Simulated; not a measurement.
```yaml
crystal:
  periodic: [false, false, false]
  atoms:
    - {symbol: C, position_ang: [-0.270947, -1.460772, 0.848343]}
    - {symbol: Al, position_ang: [0.719399, -0.188313, -0.204136]}
    - {symbol: F, position_ang: [2.261489, -0.482857, -0.696537]}
    - {symbol: N, position_ang: [0.036347, 1.359075, -0.699860]}
    - {symbol: C, position_ang: [-0.390382, 2.417026, -1.056855]}
    - {symbol: O, position_ang: [-0.813462, 3.446640, -1.401002]}
    - {symbol: H, position_ang: [-0.570658, -1.020888, 1.803931]}
    - {symbol: H, position_ang: [-1.191200, -1.753586, 0.334726]}
    - {symbol: H, position_ang: [0.307912, -2.362724, 1.054292]}
basis:
  gaussian: {orbitals: def2-TZVPD, final_grid: {core_spheres: 5, valence_spheres: 4, degree: 11}}
total_charge: -1
magnetization: {spin_polarized: true, initial_magnetization: 1}
hamiltonian: {xc: {name: RPBE}, dispersion: d4}
scf: {lower_state_search: full}
multiplicity: 3
output: {forces: true}
```

```sh
$ dft run in.yaml --threads 4 --pin off --events-out ev --progress --plain --max-ram 10444MiB
```

Shortened log:

```
Error: YAML parse error: error: line 19 column 1: unknown field `multiplicity`, expected one of crystal, accuracy, basis, kpoints, hamiltonian, magnetization, projection, total_charge, correlation, batch, efield, external_charges, scf, relax, neb, saddle, md, ramp, phonons, dielectric, real_time, elastic, magnetic_configurations, gw, evaluate, workflow, output, checkpoint, execution
17 | hamiltonian: {xc: {name: RPBE}, dispersion: d4}
18 | scf: {lower_state_search: full}
19 | multiplicity: 3
20 | output: {forces: true}
```

Q: Something in this input is off. What?

A: The input holds a key that doesn't belong there. The input was rejected before any iteration.
